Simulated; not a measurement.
Program: an electronic-structure code.

Input:

```yaml
crystal:
  lattice:
    - [0.0, 5.43, 5.43]
    - [5.43, 0.0, 5.43]
    - [5.43, 5.43, 0.0]
  atoms:
    - { symbol: Si, position: [0.00295794, -0.00428348, -0.00417613] }
    - { symbol: Si, position: [0.13097145, 0.12495445, 0.12508443] }
    - { symbol: Si, position: [-0.00212458, -0.00683673, 0.49786736] }
    - { symbol: Si, position: [0.11983189, 0.12366227, 0.61995236] }
    - { symbol: Si, position: [-0.00223009, 0.49774164, -0.00648575] }
    - { symbol: Si, position: [0.11963463, 0.61994812, 0.12397905] }
    - { symbol: Si, position: [-0.00287581, 0.49663436, 0.49694367] }
    - { symbol: Si, position: [0.12164843, 0.62112963, 0.62145877] }
    - { symbol: Si, position: [0.51053208, 0.01043891, 0.0104965] }
    - { symbol: Si, position: [0.63376346, 0.13468573, 0.13411076] }
    - { symbol: Si, position: [0.49572252, -0.00444153, 0.50332552] }
    - { symbol: Si, position: [0.62506839, 0.12487036, 0.63105487] }
    - { symbol: Si, position: [0.49544821, 0.50394069, -0.00460841] }
    - { symbol: Si, position: [0.62492308, 0.63118497, 0.12485493] }
    - { symbol: Si, position: [0.49371674, 0.49768337, 0.49770352] }
    - { symbol: Si, position: [0.62416125, 0.61983443, 0.61964145] }
    - { symbol: Cu, position: [0.38664611, 0.8887723, 0.88743458] }
total_charge: 1
basis:
  ecutwfc: 500.0
kpoints:
  mp_grid: { grid: [2, 2, 2] }
hamiltonian:
  xc: r2scan
  dispersion: d3bj
  pseudopotentials: { kind: paw, paw: { folder: soft_1 } }
scf:
  occupations: { method: gaussian, width: 0.02 }
  lower_state_search: "off"
  max_iter: 86
neb:
  images: 5
  f_tol: 0.05
  initial_path: idpp
  max_iterations: 8
  final_atoms:
    - { symbol: Si, position: [0.00325223, -0.01067337, 0.00386753] }
    - { symbol: Si, position: [0.12725466, 0.11397095, 0.12726494] }
    - { symbol: Si, position: [-0.00603708, 0.00606791, 0.50003771] }
    - { symbol: Si, position: [0.12716699, 0.11382602, 0.63183864] }
    - { symbol: Si, position: [0.00541621, 0.48850378, 0.00506168] }
    - { symbol: Si, position: [0.12781548, 0.61579739, 0.12832459] }
    - { symbol: Si, position: [0.00526567, 0.48835983, 0.50128829] }
    - { symbol: Si, position: [0.12199615, 0.61947506, 0.62928892] }
    - { symbol: Si, position: [0.5000836, 0.00600328, -0.00626159] }
    - { symbol: Si, position: [0.6311956, 0.11412579, 0.12734378] }
    - { symbol: Si, position: [0.49995881, 0.00603648, 0.50015619] }
    - { symbol: Si, position: [0.61439409, 0.15673257, 0.61445168] }
    - { symbol: Si, position: [0.50076636, 0.48865831, 0.00520011] }
    - { symbol: Si, position: [0.62960176, 0.61972173, 0.12104504] }
    - { symbol: Si, position: [0.49116706, 0.52782562, 0.49027826] }
    - { symbol: Si, position: [0.62939704, 0.61959751, 0.62947582] }
    - { symbol: Cu, position: [0.73829256, 0.78814615, 0.73625886] }
  order_check: true
  spring: -5.0
```

Command:

```bash
$ dft run input.yaml --threads 2 --pin off --max-ram 5120MiB --backend cpu --events-out ev --progress --plain --runs-dir out
```

Problem. What happens when this is run?

Solution. The input was rejected before any iteration.

```
Error: invalid value for `neb.spring`: must be finite and > 0; got -5 eV/Å²
```

Cost: the r2SCAN-D3(BJ) path search behind this (17 atoms in its input) lasted 0.02 s of wall time on 2 threads of Intel Xeon 6975P-C (Granite Rapids). The host was shared, and the program was a development build.
